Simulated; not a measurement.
The osmium ion Os3+, 73 electrons, occupied as [Kr] 4d10 4f14 5s2 5p5.5 5d5 5f0.5 (fractional occupations, a model configuration). Method: scalar-relativistic Kohn-Sham, revPBE, spin-polarised, spherical densities, finite nucleus; open shells are filled with parallel spins first (spin-orbit coupling, left out, can overturn this in heavy ions); Fermi nuclear charge, rms radius 5.4126 fm; computed with a radial shooting solver on a logarithmic mesh with Libxc functionals.

Normalised radial functions P(r) = r R(r), r in bohr:

```
   r/bohr * 5s down (the largest magnitude, 1.11, reaches the edge; | marks zero)
 0.003729                             |   *
 0.005095                             |    *
  0.00696                             |    *
 0.009585                             |    *
   0.0131                             |   *
  0.01789                             | *
  0.02444                           * |
  0.03339                        *    |
  0.04598                     *       |
  0.06282                       *     |
  0.08582                             |*
   0.1172                             |        *
   0.1615                             |         *
   0.2206                            *|
   0.3013               *             |
   0.4117                 *           |
   0.5669                             |       *
   0.7745                             |                         *
    1.058                             |                          *
    1.446                             |              *
    1.991                             |    *
     2.72                             |*
    3.715                             *
    5.076                             *
     6.99                             *
     9.55                             *
    13.05                             *
```

5s down: eigenvalue -124.49 eV, 4 radial nodes at r = 0.0210, 0.0840, 0.218, 0.509 bohr, <r> = 0.995 bohr, 90 % of the charge inside 1.42 bohr.

The calculation behind this took 0.4 s of wall time on one thread (processor not recorded).
